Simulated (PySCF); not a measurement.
PySCF was given this input:
```python
from pyscf import gto, scf, dft, solvent

mol = gto.Mole()
mol.atom = '''
    C    -1.139351    0.022070   -0.008180
    C     0.263300   -0.098708    0.029002
    N     1.398569    0.036153   -0.008276
    H    -1.505635   -0.668273   -0.789615
    H    -1.508476   -0.144114    1.020172
    H    -1.519567    1.019140   -0.297554
'''
mol.basis = 'def2-svp'
mol.charge = 1
mol.spin = 1
mol.verbose = 4
mol.build()

mf = dft.UKS(mol)
mf.xc = 'pbe0'
mf = mf.PCM()
mf.with_solvent.method = 'IEF-PCM'
mf.with_solvent.eps = 78.3553
mf.kernel()
```

Problem. What is the computed number of basis functions (PBE0/def2-SVP, IEF-PCM(water) (PySCF))?

Solution. 57

Problem. What is the nuclear repulsion energy at this geometry?

Solution. 59.4291 Eh

The number of basis functions follows from the atoms and the basis set, and the nuclear repulsion from the nuclear charges and positions. Neither depends on the functional, the solvent model or the SCF state.

Problem. Roughly what does it cost on one core?

Solution. very roughly 19 core-seconds.
